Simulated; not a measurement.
Spin states of silicon monosulfide, started from a rough parent molecule geometry. Each multiplicity (1, 3) was relaxed separately, from its own r2SCANh/def2-TZVP geometry; that of the singlet:

```xyz
2

Si     0.9655    -0.0068     0.0042
S     -0.9655     0.0068    -0.0042
```

Charge 0. Energies are electronic, without zero-point terms. Runs at multiplicity 5 are not shown (unconverged, doubtful or too high), so this orders the listed states alone. The multiplicity alone is fixed; the spatial state is the one that the search reached.

Results with frozen-core CCSD(T)/def2-TZVP (restricted for the singlet, unrestricted otherwise):

```csv
state,ΔE (kcal/mol),<S²> of the reference,point group,bonding,Hessian
singlet,0.0,0.00,C∞v,same bonds,minimum
triplet,70.8,2.04,C∞v,same bonds,minimum
```

- singlet: Bonds (Å): Si1–S2 1.946.
- triplet: Bonds (Å): Si1–S2 2.182.

singlet: The T1 diagnostic is 0.022, a warning sign for a single-reference method.
